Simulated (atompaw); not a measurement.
## Pseudopotential generation for chromium (Cr): PAW (atompaw), PBE, scalar-relativistic.

chromium (Cr), PAW, made with atompaw 4.2.0.5 (PBE, scalar-relativistic). Core [Ne] 3s2, reference 3p6 3d4.5 4s0 4p0 (charge +1.5). Waves: 4s (bound, empty): rc 2.75 bohr; 4s channel at 0.8 Ry: rc 2.75 bohr; 3p (bound): rc 1.10 bohr; 4p (bound, empty): rc 2.75 bohr; 3d (bound): rc 1.95 bohr; 3d channel at 3.7 Ry: rc 1.95 bohr. Local part: bessel scheme, radius 1.90 bohr. Core correction: smooth core density matched at 2.00 bohr. Augmentation charge: sinc compensation charge, radius 2.60 bohr; PAW radius 2.75 bohr; waves and projectors: custom polynom2 7 10 vanderbiltortho.

All-electron outer shells of the reference configuration (PBE, scalar-relativistic, ld1.x):

```json
{"shell": "3s", "level (eV)": "-87.56", "outermost node (bohr)": "0.36", "outermost maximum (bohr)": "0.78"}
{"shell": "3p", "level (eV)": "-58.98", "outermost node (bohr)": "0.33", "outermost maximum (bohr)": "0.80"}
{"shell": "3d", "level (eV)": "-15.90", "outermost node (bohr)": "–", "outermost maximum (bohr)": "0.84"}
{"shell": "4s", "level (eV)": "-14.06", "outermost node (bohr)": "1.11", "outermost maximum (bohr)": "2.45"}
{"shell": "4p", "level (eV)": "-9.48", "outermost node (bohr)": "1.22", "outermost maximum (bohr)": "3.00"}
```

(1) Estimate the cutoffs (Ry, on a coarse ladder) from which the occupation-weighted sum of valence levels, in a spherical-Bessel basis at the reference potential, stays within 10 and 1 mRy of its value at 400 Ry.

(2) Does the potential have ghost states?

(3) Is the overlap operator S = 1 + Σ q|β⟩⟨β| positive definite (Bessel basis up to 400 Ry)?

(4) Which valence shell sets the plane-wave cutoff?

Results:

(1) over 300 Ry and over 300 Ry.

(2) No extra level below or beside the all-electron valence levels (s, p, d, f tested).

(3) Yes: its lowest eigenvalue is 0.57 (p channel).

(4) 3p: its level needs over 300 Ry to come within 1 mRy, against 25 Ry for 3d.

The atompaw run behind this took 1.9 s (wall time) on one thread (processor not recorded).
